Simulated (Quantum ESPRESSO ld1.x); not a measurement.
Results of a calculation; reference values are marked as such.
All-electron atom: the americium ion Am8+ in [Hg] 5f3 6p4. Code: ld1.x of Quantum ESPRESSO 7.5. Model: Dirac Kohn-Sham, LDA (Slater exchange, Perdew-Zunger correlation), spin-unpolarised, spherical densities, point nucleus; open shells fill j = l - 1/2 first.

Unscreened Slater integrals over Kohn-Sham orbitals (eV). Large and small components are both included. Empty in this configuration: 5f7/2.

F0(5f5/2,5f5/2): 23.127
F2(5f5/2,5f5/2): 11.871
F4(5f5/2,5f5/2): 7.8820
F0(5f5/2,6p3/2): 18.086
F2(5f5/2,6p3/2): 7.9720
G2(5f5/2,6p3/2): 4.4311
G4(5f5/2,6p3/2): 3.4848
F0(5f5/2,6p1/2): 19.520
G2(5f5/2,6p1/2): 6.1715
F0(5f5/2,6s1/2): 20.492
G3(5f5/2,6s1/2): 6.1571
F0(5f5/2,5f7/2): 22.948
F2(5f5/2,5f7/2): 11.782
F4(5f5/2,5f7/2): 7.8224
G2(5f5/2,5f7/2): 11.766
G4(5f5/2,5f7/2): 7.8133
G6(5f5/2,5f7/2): 5.7837
F0(6p3/2,6p3/2): 15.902
F2(6p3/2,6p3/2): 8.7989
F0(6p3/2,6p1/2): 16.677
G2(6p3/2,6p1/2): 8.6539
F0(6p3/2,6s1/2): 17.153
G1(6p3/2,6s1/2): 10.381
F0(6p3/2,5f7/2): 18.015
F2(6p3/2,5f7/2): 8.0339
G2(6p3/2,5f7/2): 4.5858
G4(6p3/2,5f7/2): 3.5862
F0(6p1/2,6p1/2): 17.660
F0(6p1/2,6s1/2): 18.275
G1(6p1/2,6s1/2): 12.696
F0(6p1/2,5f7/2): 19.429
G4(6p1/2,5f7/2): 4.7586
F0(6s1/2,6s1/2): 18.988
F0(6s1/2,5f7/2): 20.384
G3(6s1/2,5f7/2): 6.2776
F0(5f7/2,5f7/2): 22.775
F2(5f7/2,5f7/2): 11.700
F4(5f7/2,5f7/2): 7.7693
F6(5f7/2,5f7/2): 5.7510

The calculation behind this took 1 s of wall time on one thread (processor not recorded).
